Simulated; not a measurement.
These are the eigenvalues of the occupied orbitals of an atom or ion with whole-number occupations (hartree). Calculated with a radial shooting solver on a logarithmic mesh with Libxc functionals: Dirac Kohn-Sham, PBE, spin-unpolarised, spherical densities, point nucleus.

| orbital | eigenvalue |
|---|---|
| 1s1/2 | -6414.767 |
| 2s1/2 | -1282.158 |
| 2p1/2 | -1240.658 |
| 2p3/2 | -914.7986 |
| 3s1/2 | -341.0989 |
| 3p1/2 | -322.6562 |
| 3p3/2 | -244.4854 |
| 3d3/2 | -218.0376 |
| 3d5/2 | -204.1426 |
| 4s1/2 | -96.67814 |
| 4p1/2 | -88.08338 |
| 4p3/2 | -66.14560 |
| 4d3/2 | -53.43062 |
| 4d5/2 | -49.77165 |
| 4f5/2 | -33.04622 |
| 4f7/2 | -31.98698 |
| 5s1/2 | -25.53879 |
| 5p1/2 | -21.85345 |
| 5p3/2 | -15.77551 |
| 5d3/2 | -10.59522 |
| 5d5/2 | -9.72248 |
| 6s1/2 | -5.93960 |
| 6p1/2 | -4.70399 |
| 5f5/2 | -3.74629 |
| 5f7/2 | -3.58020 |
| 6p3/2 | -3.53608 |
| 6d3/2 | -2.14072 |
| 6d5/2 | -2.03406 |

Which element is it, and in what charge state? The configuration may be excited. Open shells, if any, are shared by 2j + 1.

Answer. Z = 108, hassium, charge +5: Hs5+ in [Rn] 5f14 6d3. The list shows which subshells hold electrons but not how many an open one holds; the 1s level, -6414.8 hartree, gives Z - s = 113.3 by -(Z - s)^2/2, which with screening and relativity narrows Z to a few neighbours, and the depths of the outer levels then fix element, charge and occupations together.

The run behind this took 0.24 s of wall time on one thread (processor not recorded).
